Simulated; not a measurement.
Total energies of Cu(CO)F (CuCOF) from the program at PBE-D4/def2-TZVP, gas phase (1 Eh = 27.2114 eV = 2625.5 kJ/mol). The reference geometry is relaxed at B3LYP-D4/def2-TZVP.

Cartesian coordinates in Å:
```
Cu 0.126 0.192 0.701
C -0.179 -0.273 -1.000
O -0.371 -0.567 -2.071
F 0.424 0.648 2.370
```

```json
{"state": "charge 0 singlet", "geometry": "reference", "energy (Eh)": "-1853.39367"}
{"state": "charge 1 doublet", "geometry": "reference", "energy (Eh)": "-1852.99598"}
{"state": "free Cu atom (doublet)", "geometry": "–", "energy (Eh)": "-1640.24447"}
{"state": "free C atom (triplet)", "geometry": "–", "energy (Eh)": "-37.79597"}
{"state": "free O atom (triplet)", "geometry": "–", "energy (Eh)": "-75.00967"}
{"state": "free F atom (doublet)", "geometry": "–", "energy (Eh)": "-99.66912"}
```

(1) Work out the vertical ionisation energy to the doublet.

(2) What is the binding energy per atom against free atoms?

(1) E(charge 1 doublet) − E(charge 0 singlet) = -1852.99598 − (-1853.39367) = 0.39769 Eh = 10.82 eV. For comparison, −ε of the highest occupied level is 6.99 eV at this level, 3.83 eV less.

(2) Atoms: 1 × (-1640.24447) + 1 × (-37.79597) + 1 × (-75.00967) + 1 × (-99.66912) = -1852.71923 Eh. Binding: -1852.71923 − (-1853.39367) = 0.67444 Eh = 18.35 eV, or 4.59 eV for each of 4 atoms (no zero-point energy, no counterpoise term).

Of two timed runs behind this (PBE-D4/def2-TZVP single point; inputs of 4 atoms), the shorter took 0.8 s of wall time and the longer 5.5 s, on 4 threads of Intel Xeon Platinum 8259CL. Launch command: `dft run in.yaml --threads 4 --pin off --events-out ev --progress --plain --max-ram 3916MiB`. The hosts were shared, so the times are rough. The program was a development build.
